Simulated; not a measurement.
**Energy profile**

The step: CH₄BClO ([CH3][O][BH][Cl]) → CH₃BO ([BH]1[CH2][O]1) + HCl; bonds formed: B1–C4, Cl2–H5; bonds broken: B1–Cl2, C4–H5 (atoms numbered as in the saddle structure below).

| atom | x (Å) | y (Å) | z (Å) |
| --- | --- | --- | --- |
| B1 | -0.3072 | -0.7546 | 0.1956 |
| Cl2 | 1.4816 | -1.1450 | -1.1194 |
| O3 | -0.0331 | -0.1138 | 1.3476 |
| C4 | -0.1997 | 0.8322 | 0.2546 |
| H5 | 0.5348 | -0.0377 | -0.9112 |
| H6 | -1.0287 | -1.6196 | -0.1565 |
| H7 | -1.1330 | 1.3893 | 0.2805 |
| H8 | 0.6853 | 1.4492 | 0.1089 |

Electronic energies by CCSD(T) at an estimated basis limit (MP2 extrapolated from triple and quadruple zeta, plus CCSD(T) − MP2 in triple zeta), on PBE0-D4/def2-TZVP structures; CH4BClO, closed shell; no counterpoise correction. Program: an electronic-structure code. Basis: def2-TZVPP and def2-QZVPP. Cores are frozen in the correlated methods. Extrapolation: Hartree–Fock as exp(−7.88 √X), correlation as X^−2.97.

(1) Give the profile in eV, counted from the start structure. (Judge from chemistry; the value comes from the calculation.)

The T1 diagnostic stays at or below 0.017.

Results:

(1) Computed:
```csv
point,eV
start structure,0.000
saddle,3.335
end structure,2.541
"separated: CH3BO (linked as [BH]1[CH2][O]1; B1, O3, C4, H6, H7, H8; singlet) + HCl (Cl2, H5; singlet)",2.628
```

For scale, one of the runs: CCSD(T)/def2-TZVPP, 191 basis functions, launched by `dft run in.yaml --threads 2 --pin off --events-out ev --progress --plain --max-ram 4352MiB`. The run took 68 s on 2 CPU threads of an Arm Neoverse V1 (shared host), with 2.1 GiB of host memory at its peak.
